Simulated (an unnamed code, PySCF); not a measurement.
Energy difference R1 → P1 + P2, each structure at its B3LYP-D3(BJ)/def2-TZVP stationary point, reached from a drawn start (curvature not checked).
R1: H2O3S (SMILES O=S(O)O), charge 0, multiplicity 1.
P1: H2O (SMILES O), charge 0, multiplicity 1.
P2, SO2 (SMILES O=S=O) (charge 0, multiplicity 1, Z-matrix in Å and degrees):
```
S
O 1 1.4385
O 1 1.4385 2 118.86
```

P less R. No zero-point or thermal terms. One arrangement of each flexible species, with no search for the lowest.

Cores are frozen in the correlated methods. CBS(a, b) extrapolates the correlation energy as X⁻³ and adds the Hartree–Fock energy of set b.

The values were computed with the unnamed code with Gaussian orbitals; PySCF for the D3/D4 terms. All values are computed, each at the level named.

Question: Give the reaction energy at the level MP2/CBS(aug-cc-pV(T+d)Z, aug-cc-pV(Q+d)Z) + ΔCCSD(T)/aug-cc-pV(T+d)Z.

Answer: -0.08 eV

Question: Predict the reaction energy from CAM-B3LYP-D3(BJ)/def2-TZVPPD.

Answer: 0.06 eV

Question: Give the reaction energy at the level SCS-MP2/aug-cc-pV(D+d)Z.

Answer: -0.35 eV
